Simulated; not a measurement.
`O[SiH](Cl)[SiH2]F` + H₂ → `O[SiH]([SiH3])Cl` + H–F at 400 K and 1 bar (hydrogenolysis of the Si–F bond).

Computed with an electronic-structure code on PBE0-D4/def2-TZVP structures; ΔE is electronic, products minus reactants. CCSD(T)/CBS is the MP2 limit (def2-TZVPP, def2-QZVPP) plus CCSD(T) − MP2 in def2-TZVPP, frozen cores. This one scheme is used for every species. Each species was taken in one conformer, which may not be the lowest.

```
            species  CCSD(T)/CBS energy (Eh)  H − E (kJ/mol)  S (J/(mol·K))
`O[SiH](Cl)[SiH2]F`              -1215.46540           154.5          412.8
                 H₂                 -1.17544            38.0          139.0
 `O[SiH]([SiH3])Cl`              -1116.20942           163.7          387.0
                H–F               -100.39570            36.5          182.2
```

H − E and S are ideal-gas, rigid-rotor, harmonic terms from PBE0-D4/def2-TZVP, for one conformer and one mirror image of each species. The MP2-based limit puts H₂ 0.8 mEh under its directly extrapolated value; such offsets cancel only in part. 1 Eh = 2625.50 kJ/mol, R = 8.31446 J/(mol·K).

Question: By hand: ΔE, ΔH, ΔS and ΔG.

Answer: ΔE = (-1116.20942) + (-100.39570) − (-1215.46540) − (-1.17544) = 0.03572 Eh = 93.8 kJ/mol. Δ(H − E) = 163.7 + 36.5 − 154.5 − 38.0 = 7.7, so ΔH = 101.5 kJ/mol. ΔS = 387.0 + 182.2 − 412.8 − 139.0 = 17.4 J/(mol·K). ΔG = 101.5 − 400 × (17.4)/1000 = 94.5 kJ/mol.

Question: By hand: the equilibrium constant, and the temperature at which ΔG would vanish if ΔH and ΔS stayed fixed.

Answer: log₁₀ K = −ΔG/(RT ln 10) = -12.3. ΔG = 0 at ΔH/ΔS = 5833 K, far beyond where these terms or the molecules hold.

ΔH outweighs TΔS. A doubt of 5 kJ/mol in ΔE shifts log₁₀ K by 0.7 here. Other conformers and mirror images would add mixing entropy, several J/(mol·K) or more a flexible species. Modes under 60 cm⁻¹, often nearly free rotors, make the harmonic entropy too high. These are equilibria of isolated gas molecules and say nothing of rates. Largest T1 diagnostic: 0.012 (customary marks: 0.02 for closed shells, 0.045 for open ones).

Wall-clock times of runs on species here (2 to 9 atoms): CCSD(T)/def2-QZVPP single point (2 runs), 0.15 to 0.75 s each on 2 threads; PBE0-D4/def2-TZVPP single point (4 runs), 0.05 to 6 s each on 2 to 4 threads; PBE0-D4/def2-TZVP relaxation (4 runs), 0.15 to 70 s each on 2 to 4 threads; MP2/def2-QZVPP single point (2 runs), 14 to 32 s each on 2 to 4 threads; CCSD(T)/def2-TZVPP single point (4 runs), 0.1 s to 2.3 min each on 2 to 4 threads; PBE0-D4/def2-TZVP vibrational analysis (4 runs), 0.15 s to 3.2 min each on 2 to 4 threads. The processor was Intel Xeon Platinum 8488C (where recorded). Some hosts were shared with other jobs. The program was a development build.
